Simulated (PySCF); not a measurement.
## Electron correlation in Al (aluminium, neutral)

[Ne] 3s2 3p1, 2P determinant. All numbers are calculated (PySCF 2.14, scalar relativity by spin-free X2C-1e, in aug-cc-pVDZ-DK). Frozen: [Ne]; 3 electrons correlated.

| level | correlation energy (mhartree) |
| --- | --- |
| CCSD | -47.67 |
| (T) | -0.78 |
| CCSD(T) | -48.45 |
| CCSDT | -48.86 |
| FCI | -48.86 |

Diagnostics: T1 = 0.017, D1 = 0.0399, largest double amplitude 0.060, weight of the Hartree-Fock determinant in FCI 0.9263 (5082 determinants).

Is a single reference adequate?

Yes: T1 lies below 0.03 and no double amplitude reaches 0.07.
